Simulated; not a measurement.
A set of 12 reactions (hydrogenolysis), with CCSD(T)/CBS values in kJ/mol:

```csv
reaction,ΔE
`[OH][GeH]([SH])[CH2]F` + H₂ → `[OH][GeH2][SH]` + `CF`,-43.0
`C=[C]([AlH2])S` + H₂ → `C=[CH][AlH2]` + H₂S,-48.2
`N[SiH](S)[GaH2]` + H₂ → `S[SiH2][GaH2]` + NH₃,37.1
`COC(C)Cl` + H₂ → `CCOC` + HCl,-51.3
`CO[SiH2]CN` + H₂ → `CO[SiH2]C` + NH₃,-116.2
`C[Si](F)(Cl)C#N` + H₂ → `C[SiH](F)C#N` + HCl,83.3
`CC[Si](N)(N)F` + H₂ → `N[SiH](N)F` + `CC`,-22.2
`[AlH2][O][AlH2]` + H₂ → `[AlH3]` + `[OH][AlH2]`,147.9
`FC1C=CC1(F)F` + H₂ → `FC1(F)C=CC1` + H–F,-104.3
`FB(Cl)[SeH]` + H₂ → `ClB[SeH]` + H–F,99.4
`C[Si](F)(Cl)[SeH]` + H₂ → H₂Se + `C[SiH](F)Cl`,46.9
`CCOBF` + H₂ → `BOCC` + H–F,125.6
```

Gas-phase electronic energies from the program, PBE0-D4/def2-TZVP geometries. CCSD(T)/CBS adds triple-zeta CCSD(T) − MP2 to the extrapolated MP2 energy (def2 sets, frozen cores). This one scheme is used for every species. Functionals use def2-TZVPP. B3LYP here is the variant with VWN-RPA as its local correlation; programs differ in this. For Ga, Ge, Se outer-core shells are correlated without core-valence functions, which leaves a few kJ/mol of doubt a bond. Scalar relativity is left out up to krypton. Each species was taken in one conformer, which may not be the lowest. Close contacts that the SMILES don't draw, and that count in the energies: Ga···S 2.70 Å in `N[SiH](S)[GaH2]`.

Problem. Give the mean, mean absolute and largest difference (level minus CCSD(T)/CBS, kJ/mol) for: PBE-D4, B3LYP-D4, ωB97X-V, ωB97M-V, B2PLYP, PBE, r2SCAN, PBE0, B3LYP, HF/def2-TZVPP, SCS-MP2/def2-TZVPP, CCSD/def2-TZVPP, CCSD(T)/def2-TZVPP, MP2/CBS(def2). (Best estimate.)

Solution. The calculation gave: 
| level | mean | mean absolute | largest |
| --- | --- | --- | --- |
| PBE-D4 | 5.6 | 7.0 | 15.4 |
| B3LYP-D4 | 2.7 | 4.0 | 13.8 |
| ωB97X-V | 0.8 | 4.9 | 14.9 |
| ωB97M-V | 2.4 | 3.8 | 12.0 |
| B2PLYP | -2.2 | 5.8 | -10.2 |
| PBE | 0.2 | 5.5 | 14.0 |
| r2SCAN | 6.0 | 6.3 | 16.5 |
| PBE0 | -3.9 | 5.6 | -12.2 |
| B3LYP | -5.9 | 10.2 | -17.4 |
| HF/def2-TZVPP | -17.9 | 20.3 | -37.9 |
| SCS-MP2/def2-TZVPP | -0.9 | 3.1 | -5.6 |
| CCSD/def2-TZVPP | -5.9 | 6.5 | -12.7 |
| CCSD(T)/def2-TZVPP | -1.3 | 3.0 | -6.8 |
| MP2/CBS(def2) | 5.0 | 6.0 | 11.3 |

The largest T1 diagnostic in the set is 0.013, for `N[SiH](S)[GaH2]` (customary mark 0.02).

CCSD(T)/CBS is a level of theory with its own doubt, and the functionals carry their triple-zeta basis error, so these figures describe this set and don't rank the functionals.

Wall times of runs on species here (2 to 15 atoms): PBE-D4/def2-TZVPP single point (33 runs), 0.1 to 6 s each on 2 to 4 threads, plus one NVIDIA H100 GPU for one of the runs; wB97X-V/def2-TZVPP single point (33 runs), 0.15 to 18 s each on 2 to 4 threads, plus one NVIDIA H100 GPU for one of the runs; wB97M-V/def2-TZVPP single point (33 runs), 0.15 to 26 s each on 2 to 4 threads, plus one NVIDIA H100 GPU for one of the runs; PBE0-D4/def2-TZVP vibrational analysis (30 runs), 0.15 s to 5.4 min each on 2 to 4 threads, plus one NVIDIA H100 GPU for 2 of the runs. They ran on various AMD EPYC, Arm Neoverse and Intel Xeon processors (where recorded). Some hosts and some GPUs were shared with other jobs. The program was a development build.
